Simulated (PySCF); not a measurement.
Static response to an electric field

Ni(AsH3)(CO)3, C₃H₃AsNiO₃ (singlet state).
Geometry (PBE0-D3(BJ)/def2-SVP, Å), atoms numbered from 1 in this order:
```xyz
11
C3H3AsNiO3 angstrom
Ni    -0.0208   -0.0185   -0.6711
As     0.0340    0.0260    1.6389
H      0.6966    1.1644    2.3892
H      0.7146   -1.0816    2.4193
H     -1.2383    0.0257    2.4634
C      1.6834   -0.0486   -1.2119
O      2.7603   -0.0686   -1.5902
C     -0.8506    1.4723   -1.2118
O     -1.3547    2.4175   -1.6070
C     -0.8946   -1.5115   -1.1280
O     -1.4317   -2.4628   -1.4600
```

Level: B3LYP/def2-SVPD (PySCF), static field, nuclei fixed, core orbitals frozen in the response. The polarisability tensor in these axes (au):

```
x   105.27   0.20   0.16
y     0.20 106.38  -0.26
z     0.16  -0.26 111.60
```

Task: What are the eigenvalues, a third of the trace, and Δα (Δα² = ½Σ(αi − αj)² over the three pairs)?

Result: Principal values 105.23, 106.40 and 111.62 au; mean 107.75 au = 15.97 Å³ = 17.77 × 10⁻⁴⁰ C²·m²/J; Δα = 5.89 au (5 % of the mean).

Task: What is the dipole moment, and where does it point?

Result: (0.05, 0.06, 2.89) D, 2.89 D in size, pointing from the negative to the positive side. Measured along this direction, the outermost atoms are O9, O7 and O11 at the negative end and H5, H3 and H4 at the positive end.

Task: Sum over states: ᾱ = Σ f/ω², ω in Eh. What share falls to these 15 lowest TDDFT singlets (eV, f)? 3.99, 0.0016; 4.01, 0.0015; 4.33, 0.1113; 4.49, 0.0007; 4.51, 0.0003; 4.54, 0.0007; 4.67, 0.0063; 4.67, 0.0069; 4.75, 0.0001; 4.81, 0.0237; 4.93, 0.0055; 4.93, 0.0055; 5.06, 0.0167; 5.07, 0.0123; 5.12, 0.0341.

Result: They add up to 7.95 au, 7.4 % of the 107.75 au; the largest single term is 4.40 au, from the state at 4.33 eV. Terms in order: 0.07, 0.07, 4.40, 0.03, 0.01, 0.03, 0.21, 0.23, 0.00, 0.76, 0.17, 0.17, 0.48, 0.35, 0.96 au. Higher excitations give the rest. The strengths listed sum to 0.227.

Task: Give the principal axes and the span of the nuclei along them.

Result: Largest value along (0.02, -0.05, 1.00), where the nuclei span 4.24 Å; middle along (0.18, 0.98, 0.04), 4.81 Å; least along (0.98, -0.18, -0.03), 4.48 Å. The strongest response doesn't lie along the longest of the three spans.

Task: Refractivity n − 1 of an ideal gas of it at 273.15 K and 1 atm, from the electronic α?

Result: N = p/kT = 2.6868 × 10¹⁹ cm⁻³, so n − 1 = 2π × N × 15.97 × 10⁻²⁴ cm³ = 2695 × 10⁻⁶ at long wavelengths.

Task: What are the principal values of the traceless quadrupole moment, Θ = ½Σq(3rr − r²1), about the centre of nuclear charge?

Result: -3.19, -2.83, 6.01 D·Å. The values depend on the origin, since the dipole doesn't vanish. The electronic extent ⟨r²⟩ about the same centre is 1742 bohr², a root-mean-square distance of 2.14 Å for the 106 electrons.

Isolated species at its PBE0-D3(BJ)/def2-SVP geometry, gas phase. The calculation is non-relativistic, for arsenic too.

The TDDFT B3LYP/def2-SVPD run behind this (11 atoms in its input) took 72 s on one thread of Arm Neoverse V2, with a peak memory of 0.99 GiB. The host was shared, so the time is rough.
